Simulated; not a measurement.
Tb I, configuration [Xe] 4f9 6s2. Calculated with a radial shooting solver on a logarithmic mesh with Libxc functionals: Dirac Kohn-Sham, PBEsol, spin-unpolarised, spherical densities, point nucleus; open shells fill j = l - 1/2 first.

Spin-orbit splittings of the eigenvalues, e(l+1/2) - e(l-1/2), with zeta = 2 splitting/(2l+1) and mean radii in bohr:

shell	occ.	splitting (eV)	zeta (eV)	<r> j=l-1/2	<r> j=l+1/2
2p	6	746.2	497.4	0.07591	0.08285
3p	6	154.0	102.7	0.2287	0.2419
3d	10	33.61	13.44	0.2141	0.2182
4p	6	34.34	22.89	0.5529	0.5832
4d	10	6.200	2.480	0.6179	0.6287
4f	9	0.7815	0.2233	0.9016	0.9248
5p	6	4.385	2.924	1.502	1.608

Timing: the run behind this took 0.17 s of wall time on one thread (processor not recorded).
